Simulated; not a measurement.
Results of a calculation; reference values are marked as such.
All-electron atom: Er3+ in [Xe] 4f11. Code: a radial shooting solver on a logarithmic mesh with Libxc functionals. Model: Dirac Kohn-Sham, LDA (Slater exchange, Perdew-Wang correlation), spin-unpolarised, spherical densities, finite nucleus; open shells fill j = l - 1/2 first; Fermi nuclear charge, rms radius 5.2516 fm.

Radial electron density D(r) = 4 pi r^2 rho(r):

```
   r/bohr * D(r) (the largest magnitude, 122, reaches the edge; | marks zero)
 0.001479 |    *
 0.001695 |     *
 0.001957 |      *
 0.002243 |       *
  0.00259 |         *
 0.002967 |           *
 0.003399 |              *
 0.003926 |                 *
 0.004498 |                    *
 0.005195 |                       *
 0.005951 |                           *
 0.006818 |                              *
 0.007874 |                                  *
 0.009021 |                                     *
  0.01042 |                                       *
  0.01194 |                                         *
  0.01368 |                                          *
  0.01579 |                                         *
  0.01809 |                                        *
   0.0209 |                                       *
  0.02394 |                                     *
  0.02743 |                                     *
  0.03168 |                                      *
  0.03629 |                                        *
  0.04191 |                                             *
  0.04802 |                                                 *
  0.05502 |                                                     *
  0.06354 |                                                      *
  0.07279 |                                                    *
   0.0834 |                                                *
  0.09631 |                                           *
   0.1103 |                                         *
   0.1274 |                                          *
    0.146 |                                             *
   0.1673 |                                                *
   0.1932 |                                               *
   0.2213 |                                         *
   0.2556 |                               *
   0.2928 |                        *
   0.3355 |                      *
   0.3875 |                       *
   0.4439 |                          *
   0.5127 |                         *
   0.5873 |                      *
   0.6729 |                 *
   0.7771 |            *
   0.8903 |        *
    1.028 |      *
    1.178 |     *
     1.35 |    *
    1.559 |  *
    1.786 | *
    2.062 |*
    2.363 *
    2.707 *
    3.126 *
    3.582 *
    4.137 *
    4.739 *
```

D(r) has 4 maxima, at r = 0.0141, 0.0625, 0.174, 0.473 bohr, and minima at 0.0272, 0.114, 0.338 bohr, inside which lie 2.01, 11.14, 29.64 electrons.

Cost: the run behind this took 0.16 s of wall time on one thread (processor not recorded).
